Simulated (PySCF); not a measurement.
A single-point run on an SiO2 molecule held at a bent geometry (the free singlet molecule is linear and has no dipole moment). The PySCF input:
```python
from pyscf import gto, scf, dft

mol = gto.M(
    atom='''
O     1.42427737   -0.24577043    0.00533465
Si   -0.01222762    0.33847329    0.01337146
O    -1.40287903   -0.34655783   -0.02873470
''',
    basis='6-31g',
    verbose=4,
)

mf = dft.RKS(mol)
mf.xc = 'camb3lyp'
mf.kernel()
```

Question: Give the HOMO-LUMO gap at the level CAMB3LYP/6-31G in PySCF.

Answer: 6.58 eV

Question: Give the dipole moment at this bent geometry at the level CAMB3LYP/6-31G.

Answer: 2.97 D

Question: What is the computed Mulliken (on the basis functions themselves) charges in atom order (CAMB3LYP/6-31G)?

Answer: O1 -0.56, Si2 1.13, O3 -0.56
